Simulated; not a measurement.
Isolated molecules relaxed with PBE0-D4/def2-TZVP; ΔE leaves out vibrations. CCSD(T)/CBS is the MP2 limit (def2-TZVPP, def2-QZVPP) plus CCSD(T) − MP2 in def2-TZVPP, frozen cores. DFT in def2-TZVPP. def2 core potentials past Kr. For Te outer-core shells are correlated without core-valence functions, which leaves a few kJ/mol of doubt a bond. One conformer a species, not always the lowest.

`BB(C)[SiH2]F` + `FC(F)(F)[TeH]` → `C[Te]C(F)(F)F` + `BB[SiH2]F`  (substitution at a C–B bond)

| level | ΔE (kJ/mol) |
| --- | --- |
| B2PLYP | 24.4 |
| PBE | 30.4 |
| r2SCAN | 29.7 |
| HF/CBS(def2) | 20.2 |

(1) What does CCSD(T)/CBS give? (An estimate is asked.)

Largest T1 diagnostic among the species: 0.014.

## Answers

(1) The calculation gave: +20.5 kJ/mol. The listed levels differ from it by 3.9, 9.9, 9.2, -0.3 kJ/mol.

CCSD(T)/CBS has its own doubt, a few kJ/mol and more with outer-core shells, so smaller differences from it don't rank the levels.

Wall-clock times of runs on species here: PBE0-D4/def2-TZVP vibrational analysis (3 runs), 35 s to 3.3 min each. They ran on 2 to 4 threads of Arm Neoverse V1 (where recorded). Some shared hosts; development build.
